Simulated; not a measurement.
`CC(C)[NH][GaH][F]` and `CC(C)[NH][InH][F]` differ in one atom or group.

PBE0-D4/def2-TZVP geometries, multiplicity 1. Each molecule was computed in one conformer, which needn't be the lowest.

Elements past krypton have def2 core potentials. Scalar relativity is left out up to krypton.

```
                               property  `CC(C)[NH][GaH][F]`
   HOMO–LUMO gap (PBE0/def2-TZVPP) / eV                 6.52
HOMO–LUMO gap (ωB97M-V/def2-TZVPP) / eV                10.49
  LUMO energy (ωB97M-V/def2-TZVPP) / eV                 1.16
    LUMO energy (B3LYP/def2-TZVPP) / eV                -0.77
    HOMO–LUMO gap (PBE/def2-TZVPP) / eV                 4.48
     LUMO energy (PBE0/def2-TZVPP) / eV                -0.49
```

(1) Give the same properties after the change, and the shifts. (Estimate.)

Answers

(1) The calculation gave: 
```csv
property,`CC(C)[NH][InH][F]`,shift
HOMO–LUMO gap (PBE0/def2-TZVPP) / eV,5.75,-0.77
HOMO–LUMO gap (ωB97M-V/def2-TZVPP) / eV,9.44,-1.05
LUMO energy (ωB97M-V/def2-TZVPP) / eV,0.38,-0.78
LUMO energy (B3LYP/def2-TZVPP) / eV,-1.27,-0.50
HOMO–LUMO gap (PBE/def2-TZVPP) / eV,3.82,-0.66
LUMO energy (PBE0/def2-TZVPP) / eV,-0.99,-0.50
```

With PBE0 the HOMO rises by 0.25 eV and the LUMO falls by 0.50 eV, so the gap narrows by about 0.75 eV. PBE moves the HOMO by 0.23 eV and ωB97M-V by 0.27 eV.

B3LYP here is the variant with VWN-RPA as its local correlation; programs differ in this.

Positive LUMOs are unbound, so they and the gaps depend on the basis.

Wall times of runs on species here (15 atoms): wB97M-V/def2-TZVPP single point (2 runs), 7.5 to 8 s each; PBE0-D4/def2-TZVPP single point (2 runs), 4.5 to 12 s each; PBE0-D4/def2-TZVP relaxation (2 runs), 41 to 58 s each. They ran on one NVIDIA H100 GPU, with 2 threads of AMD EPYC 7R13. The hosts and some GPUs were shared, and the program was a development build.
